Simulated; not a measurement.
Results of a calculation; reference values are marked as such.
Bh3+, configuration [Rn] 5f14 6d3 7d1 (not the ground configuration).

Code: a radial shooting solver on a logarithmic mesh with Libxc functionals. Model: Dirac Kohn-Sham, PBEsol, spin-unpolarised, spherical densities, point nucleus; open shells fill j = l - 1/2 first.

Energy parts (eV):
part                       energy
total                 -1139424.33
kinetic                1574417.92
electron-nucleus      -3105332.45
Hartree                 408676.10
exchange-correlation    -17185.90

Orbitals (lengths in bohr, moments of r in powers of bohr; r(max) is where P^2 peaks):
| orbital | occ. | eigenvalue (eV) | r(max) | <r^2> | <r> | small-component weight |
|---|---|---|---|---|---|---|
| 1s1/2 | 2 | -170148.0 | 0.005886 | 0.0001634 | 0.01063 | 1.85e-01 |
| 2s1/2 | 2 | -33842.87 | 0.03762 | 0.002347 | 0.04374 | 4.51e-02 |
| 2p1/2 | 2 | -32744.79 | 0.02535 | 0.001552 | 0.03451 | 4.52e-02 |
| 2p3/2 | 4 | -24328.66 | 0.03652 | 0.002705 | 0.04706 | 3.52e-02 |
| 3s1/2 | 2 | -8963.283 | 0.1077 | 0.01542 | 0.1154 | 1.58e-02 |
| 3p1/2 | 2 | -8473.687 | 0.09870 | 0.01363 | 0.1074 | 1.57e-02 |
| 3p3/2 | 4 | -6459.196 | 0.1205 | 0.01963 | 0.1298 | 1.27e-02 |
| 3d3/2 | 4 | -5750.648 | 0.09143 | 0.01444 | 0.1109 | 1.26e-02 |
| 3d5/2 | 6 | -5388.575 | 0.09687 | 0.01597 | 0.1171 | 1.20e-02 |
| 4s1/2 | 2 | -2510.658 | 0.2387 | 0.06969 | 0.2480 | 6.04e-03 |
| 4p1/2 | 2 | -2282.775 | 0.2337 | 0.06831 | 0.2445 | 5.93e-03 |
| 4p3/2 | 4 | -1719.502 | 0.2741 | 0.09302 | 0.2861 | 4.78e-03 |
| 4d3/2 | 4 | -1379.977 | 0.2601 | 0.08911 | 0.2781 | 4.56e-03 |
| 4d5/2 | 6 | -1285.180 | 0.2708 | 0.09630 | 0.2895 | 4.31e-03 |
| 4f5/2 | 6 | -838.2036 | 0.2230 | 0.08411 | 0.2696 | 3.97e-03 |
| 4f7/2 | 8 | -810.8755 | 0.2275 | 0.08732 | 0.2750 | 3.86e-03 |
| 5s1/2 | 2 | -641.4543 | 0.4790 | 0.2753 | 0.4959 | 2.21e-03 |
| 5p1/2 | 2 | -544.1297 | 0.4864 | 0.2897 | 0.5075 | 2.10e-03 |
| 5p3/2 | 4 | -388.9641 | 0.5642 | 0.3937 | 0.5921 | 1.64e-03 |
| 5d3/2 | 4 | -251.6414 | 0.5884 | 0.4570 | 0.6346 | 1.40e-03 |
| 5d5/2 | 6 | -229.2810 | 0.6113 | 0.4964 | 0.6615 | 1.31e-03 |
| 6s1/2 | 2 | -131.6577 | 0.9750 | 1.229 | 1.050 | 5.95e-04 |
| 6p1/2 | 2 | -99.7339 | 1.038 | 1.455 | 1.140 | 5.02e-04 |
| 5f5/2 | 6 | -71.9660 | 0.6807 | 0.7907 | 0.8194 | 8.58e-04 |
| 6p3/2 | 4 | -71.3665 | 1.241 | 2.121 | 1.377 | 3.44e-04 |
| 5f7/2 | 8 | -67.8677 | 0.6949 | 0.8338 | 0.8409 | 8.20e-04 |
| 6d3/2 | 3 | -36.5301 | 1.533 | 3.643 | 1.792 | 1.96e-04 |
| 6d5/2 | 0 | -34.2062 | 1.613 | 4.029 | 1.885 | 1.77e-04 |
| 7d3/2 | 1 | -14.4032 | 4.162 | 21.41 | 4.393 | 4.09e-05 |
| 7d5/2 | 0 | -13.9840 | 4.297 | 22.62 | 4.515 | 3.95e-05 |

The highest occupied level is 7d3/2 at -14.403 eV. The configuration is held as typed, so some empty levels lie below it. The density falls to 0.001 e/bohr^3 at r = 4.81 bohr. Summed over all electrons, <r^2> = 68.21 bohr^2, which gives a Langevin (diamagnetic) susceptibility term of -54 x 10^-6 cm^3/mol.

The run behind this took 0.13 s of wall time on one thread (processor not recorded).
